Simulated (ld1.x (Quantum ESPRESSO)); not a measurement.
# Zr: excitation energies, all-electron against PAW

* Element: Zr (Z = 40)
* Generator: ld1.x (Quantum ESPRESSO) 7.5
* Type: PAW
* Functional: BLYP
* Relativity: scalar-relativistic
* Frozen core: [Ar] 3d10
* Valence charge: 12
* Reference configuration: 4s2 4p6 4d2 5s1 5p1
* Partial waves: 4s (bound): rcut 2.00, rcutus 2.25 bohr; 5s (bound): rcut 2.00, rcutus 2.25 bohr; 4p (bound): rcut 1.95, rcutus 2.45 bohr; 5p (bound): rcut 1.95, rcutus 2.45 bohr; 4d (bound): rcut 1.35, rcutus 1.60 bohr; 4d channel at 0.2 Ry: rcut 1.35, rcutus 1.60 bohr
* Local potential: all-electron potential smoothed inside 1.35 bohr (lloc = -2)
* Core correction: Bessel-smoothed model core, default radius (core density twice the valence density)
* Augmentation charge: PSQ, inside the norm-conserving radii

Energies are relative to the spin-unpolarised reference configuration 4s2 4p6 4d2 5s1 5p1; without spin polarisation the order of configurations can differ from experiment. Not all tests gave a result: test run stopped at test 6 of 7 (negative rho). The frozen-core shift is the all-electron ΔE with the core orbitals held at their reference shape minus the fully relaxed ΔE.

Its overlap operator is not positive definite in a basis up to 400 Ry (lowest eigenvalue p -0.20), so the file is unfit for use: the generalised eigenproblem breaks down once the basis is large enough, and its test numbers describe a broken file.

```tsv
valence configuration	charge	ΔE all-electron (eV)	error AE − PS (meV)	frozen-core shift (meV)
4s2 4p6 4d2 5s2 5p0	0	-3.058	+4.2	-0.2
4s2 4p6 4d2 5s1 5p0	+1	4.003	+0.7	+0.6
4s2 4p6 4d2 5s0 5p0	+2	17.049	-2.2	+1.9
4s2 4p6 4d1 5s2 5p0	+1	4.432	+21	-2.3
4s2 4p6 4d2.5 5s1.5 5p0	0	-2.524	+1.9	+1.0
```

Levels in the configuration 4s2 4p6 4d2.5 5s1.5 5p0:

```
level  all-electron (eV)  pseudo (eV)
   4s            -53.204      -53.231
   4p            -31.207      -31.222
   4d             -2.757       -2.759
   5s             -4.011       -4.012
```

A variational frozen-core shift is positive and of second order in the change. This column holds negative values, so the frozen-core run of ld1.x carries numerical noise or an error of first order here, and the column gives no more than the rough size of the effect.

The ghost test of this file was not conclusive.

Run time: the calculation behind this took 4.2 s (wall time) on one thread (processor not recorded).
